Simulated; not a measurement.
A set of 12 reactions (ligand exchange), with CCSD(T)/CBS values in kJ/mol:

| reaction | ΔE |
| --- | --- |
| `[NH2][Al]([AlH2])[GaH2]` + `CC(=N)O` → `C/C(O)=[N]\[AlH2]` + `[NH2][AlH][GaH2]` | -86.0 |
| `C[SiH2]C(=N)Cl` + `N[SiH3]` → `C[SiH2]N[SiH3]` + `N=CCl` | -45.7 |
| `CC[SiH2]CO` + H₂S → `CC[SiH2]S` + CH₃OH | -80.1 |
| `[NH2][GaH][CH2][SiH3]` + `C#CS` → `C#CS[SiH3]` + `[CH3][GaH][NH2]` | -50.2 |
| `C[CH2][Ge]([F])([F])[F]` + `CNC` → `C[N](C)[Ge]([F])([F])[F]` + `CC` | -16.2 |
| `CC(=O)[SiH2][SiH3]` + `CC(=N)[SiH3]` → `C/C([SiH3])=N\[SiH3]` + `CC(=O)[SiH3]` | -18.4 |
| `N[SiH2][SiH2]N` + `N=C(F)S` → `N=C(F)S[SiH2]N` + `N[SiH3]` | -78.7 |
| `OB(O)[O][InH2]` + HI → `[InH2][I]` + `OB(O)O` | -88.0 |
| `C[SiH2]C(=N)Cl` + `C[SeH]` → `C[SiH2][Se]C` + `N=CCl` | -51.1 |
| `CB[SiH2]OC` + `[NH2][GaH2]` → `CB[NH][GaH2]` + `CO[SiH3]` | -151.2 |
| `[CH3][Zn][O][AlH][NH2]` + `N=CO` → `[CH3][Zn][O]C=N` + `[NH2][AlH][OH]` | 21.8 |
| `CC(=O)[SiH2][SiH3]` + `COCN` → `COCN[SiH3]` + `CC(=O)[SiH3]` | -38.5 |

Computed with an electronic-structure code on PBE0-D4/def2-TZVP structures; ΔE is electronic, products minus reactants. CCSD(T)/CBS adds triple-zeta CCSD(T) − MP2 to the extrapolated MP2 energy (def2 sets, frozen cores). This one scheme is used for every species. Double bonds are as drawn, so ΔE can hold a change between cis and trans. DFT in def2-TZVPP. B3LYP here is the variant with VWN-RPA as its local correlation; programs differ in this. def2 core potentials past Kr. For Ga, Ge, I, In, Se outer-core shells are correlated without core-valence functions, which leaves a few kJ/mol of doubt a bond. Scalar relativity is left out up to krypton. Each species was taken in one conformer, which may not be the lowest. Close contacts that the SMILES don't draw, and that count in the energies: In···O 2.43 Å in `OB(O)[O][InH2]`.

Give the mean, mean absolute and largest difference (level minus CCSD(T)/CBS, kJ/mol) for: r2SCAN-D4, PBE0-D4, B3LYP-D4, ωB97X-V, ωB97M-V, B2PLYP, r2SCAN, B3LYP, SCS-MP2/def2-TZVPP, CCSD(T)/def2-TZVPP, MP2/def2-QZVPP, SCS-MP2/def2-QZVPP, HF/CBS(def2), MP2/CBS(def2). (Estimate.)

The program gave:
```csv
level,mean,mean absolute,largest
r2SCAN-D4,1.2,3.7,8.4
PBE0-D4,2.9,6.4,14.9
B3LYP-D4,-1.1,3.3,-9.9
ωB97X-V,0.5,1.6,-3.3
ωB97M-V,-1.9,3.0,-13.2
B2PLYP,-2.6,3.5,-11.1
r2SCAN,1.1,3.9,8.6
B3LYP,-1.0,3.8,-10.9
SCS-MP2/def2-TZVPP,-4.7,5.9,-11.5
CCSD(T)/def2-TZVPP,0.6,2.2,6.0
MP2/def2-QZVPP,-5.4,6.0,-14.2
SCS-MP2/def2-QZVPP,-5.1,5.7,-12.2
HF/CBS(def2),-10.5,10.5,-25.3
MP2/CBS(def2),-5.6,6.1,-14.1
```

The largest T1 diagnostic in the set is 0.016, for `[CH3][Zn][O]C=N` (customary mark 0.02).

CCSD(T)/CBS is a level of theory with its own doubt, and the functionals carry their triple-zeta basis error, so these figures describe this set and don't rank the functionals.

Wall-clock times of runs on species here (2 to 15 atoms): PBE0-D4/def2-TZVPP single point (43 runs), 0.25 to 8.5 s each on 2 to 4 threads, plus one NVIDIA H100 GPU for one of the runs; B97M-V/def2-TZVPP single point (39 runs), 0.55 to 14 s each on 2 to 4 threads, plus one NVIDIA H100 GPU for one of the runs; MP2/def2-QZVPP single point (29 runs), 5.5 to 46 s each on 2 to 4 threads, plus one NVIDIA H100 GPU for one of the runs; PBE0-D4/def2-TZVP vibrational analysis (39 runs), 2.9 s to 6.3 min each on 2 to 4 threads, plus one NVIDIA H100 GPU for one of the runs. They ran on various AMD EPYC, Arm Neoverse and Intel Xeon processors (where recorded). Some hosts and some GPUs were shared, so the times are rough. The program was a development build.
